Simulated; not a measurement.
```yaml
crystal:
  periodic: [false, false, false]
  atoms:
    - {symbol: C, position_ang: [-0.484728, 2.190303, 0.611704]}
    - {symbol: S, position_ang: [0.554275, 0.796899, 1.035244]}
    - {symbol: C, position_ang: [-0.174307, -0.430182, -0.252863]}
    - {symbol: Si, position_ang: [0.740618, -2.229788, -0.170906]}
    - {symbol: H, position_ang: [0.139791, 3.011064, 1.213505]}
    - {symbol: H, position_ang: [-1.436111, 2.247606, 0.578720]}
    - {symbol: H, position_ang: [-0.198327, 2.577932, -0.565654]}
    - {symbol: H, position_ang: [0.023260, -0.050168, -1.452445]}
    - {symbol: H, position_ang: [-1.095365, -0.477590, -0.284390]}
    - {symbol: H, position_ang: [-0.161608, -3.074105, -1.061653]}
    - {symbol: H, position_ang: [0.311240, -2.699914, 1.261888]}
    - {symbol: H, position_ang: [2.075090, -1.897573, -0.424390]}
basis:
  gaussian: {orbitals: cc-pVDZ, final_grid: {core_spheres: 5, valence_spheres: 4, degree: 11}}
total_charge: -2
hamiltonian: {xc: {name: BLYP}, dispersion: d4}
accuracy: high
```

```sh
$ dft run in.yaml --threads 4 --pin off --events-out ev --progress --plain --max-ram 10444MiB
```

Shortened log:

```
Functional definition: BLYP
2543 factors; integrals over basis functions are off by at most 3.9e-9 eV
mean field evaluation 1: about -20893.4448 eV, gradient 4.6e1 eV
mean field evaluation 2: about -20812.8980 eV, gradient 1.4e2 eV
mean field evaluation 4: about -20902.1583 eV, gradient 1.5e1 eV
mean field evaluation 8: about -20901.8081 eV, gradient 1.6e1 eV
mean field evaluation 16: about -20903.7323 eV, gradient 1.2e-3 eV
mean field -20903.73229094 eV, -768.1979926335 hartree, gradient 1.6e-8 eV, S^2 0.000000; 3 other end points of the search recorded, 0 dependent functions left out
reference -20903.73245196 eV, -768.1979985508 hartree; 26, 26 occupied and 78, 78 virtual orbitals, 2543 factors
Total energy: -20904.51555762 eV, -768.2267771531 hartree
```

In this input the charge is far from anything that the molecule holds. Self-consistency was reached. The result belongs to that input, not to the molecule as meant.
